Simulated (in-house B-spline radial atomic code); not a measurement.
Ionisation energies along the 27-electron series, configuration [Ar] 3d9, as differences of self-consistent energies. NIST's values go from ground level to ground level; the uncertainty of those that are theory runs from under 0.1 % in few-electron ions to several per cent in heavy many-electron ones. Computed with a B-spline radial code for spherical atoms: non-relativistic Hartree-Fock, average of the configuration, point nuclei.

This level leaves out relativity, spin-orbit splitting included, which matters for heavy ions.

```
  ion  configuration after  ionisation energy (eV)  IE/(q+1)² (eV)  -ε less Coulomb ΔSCF (eV)  tabulated value (eV)  computed minus tabulated (eV)
Es72+             [Ar] 3d8                  9177.6          1.7222                      3.672                  9140                             38
Fm73+             [Ar] 3d8                  9416.0          1.7195                     3.6726                  9370                             46
Md74+             [Ar] 3d8                  9657.4          1.7169                     3.6732                  9620                             37
No75+             [Ar] 3d8                  9901.9          1.7143                     3.6739                  9860                             42
Lr76+             [Ar] 3d8                 10149.3          1.7118                     3.6745                 10110                             39
Rf77+             [Ar] 3d8                 10399.8          1.7094                     3.6751                 10360                             40
Db78+             [Ar] 3d8                 10653.3           1.707                     3.6756                 10610                             43
Sg79+             [Ar] 3d8                 10909.9          1.7047                     3.6762                 10870                             40
```

Cost: 16 timed runs behind this needed 0.03 to 0.1 s of wall time each (median 0.04 s), on one thread (processor not recorded).
